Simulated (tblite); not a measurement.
C4H11PSi.
Numbering: `[CH3:1][SiH2:2][P:3]1[CH2:4][C@@H:5]1[CH3:6]` (hydrogens: H7, H8, H9 on C1; H10, H11 on Si2; H12, H13 on C4; H14 on C5; H15, H16, H17 on C6)

Computed with GFN2-xTB (tblite), gas phase: L-BFGS steps from a force-field or distance-geometry start until the largest atomic force falls under 0.01 eV/Å.

Geometry at step 1:
```
atom  x, y, z in Å
C1      3.1907   -0.1041   -0.5555
Si2     1.6635    0.0787    0.5317
P3     -0.1179   -0.6090   -0.6191
C4     -1.2603   -1.0678    0.7630
C5     -1.4624    0.3258    0.2523
C6     -2.7037    0.6669   -0.5218
H7      3.3236   -1.1372   -0.8570
H8      3.0930    0.5061   -1.4459
H9      4.0746    0.2152   -0.0173
H10     1.4721    1.4833    0.9327
H11     1.7954   -0.7600    1.7421
H12    -0.8459   -1.2042    1.7486
H13    -2.0044   -1.8163    0.5165
H14    -1.1598    1.1486    0.8879
H15    -2.5268    1.5443   -1.1436
H16    -3.0335   -0.1592   -1.1498
H17    -3.5051    0.9010    0.1775
```

**Question.** What forces act on the atoms?

**Answer.** 
| atom | Fx (eV/Å) | Fy (eV/Å) | Fz (eV/Å) |
| --- | --- | --- | --- |
| C1 | -0.008 | 0.018 | 0.001 |
| Si2 | -0.185 | 0.009 | 0.401 |
| P3 | -0.146 | -0.188 | -0.287 |
| C4 | 0.012 | 0.102 | -0.079 |
| C5 | 0.010 | -0.150 | -0.067 |
| C6 | -0.217 | 0.043 | -0.034 |
| H7 | 0.066 | -0.002 | -0.065 |
| H8 | 0.078 | -0.018 | -0.093 |
| H9 | 0.070 | -0.011 | -0.030 |
| H10 | 0.086 | -0.020 | 0.071 |
| H11 | 0.055 | 0.138 | -0.021 |
| H12 | 0.096 | 0.029 | 0.131 |
| H13 | -0.050 | 0.111 | -0.058 |
| H14 | 0.184 | -0.050 | 0.178 |
| H15 | -0.053 | -0.071 | -0.034 |
| H16 | 0.105 | 0.027 | -0.022 |
| H17 | -0.103 | 0.032 | 0.008 |

The largest, 0.44 eV/Å, acts on Si2; the rms over all components is 0.112 eV/Å. The forces sum to zero within rounding, as they must for an isolated molecule in no field.

**Question.** Give the force on Si2 in Eh/bohr and in nN.

**Answer.** 0.442 eV/Å ÷ 51.422 = 0.00859 Eh/bohr, and 0.442 eV/Å × 1.602 = 0.71 nN.

**Question.** How far is this geometry from the end of the optimisation?

**Answer.** 0.030 eV above it, and 0.045 Å rms away after alignment. The bonds farthest from their final lengths, with half the difference of the two atoms' forces along the bond (positive lengthens):

| bond | now (Å) | final (Å) | force along bond (eV/Å) |
| --- | --- | --- | --- |
| Si2–P3 | 2.229 | 2.248 | +0.19 |
| C1–Si2 | 1.884 | 1.895 | +0.19 |
| C5–C6 | 1.502 | 1.508 | +0.11 |
| P3–C5 | 1.855 | 1.861 | 0.00 |
| Si2–H11 | 1.478 | 1.473 | -0.20 |
| C4–H12 | 1.078 | 1.082 | +0.12 |

The angle farthest from its final value is P3–Si2–H11, 108.6° against 111.4°.

Of the 2 listed bonds off by 0.010 Å or more, this force points towards the final length in 2.
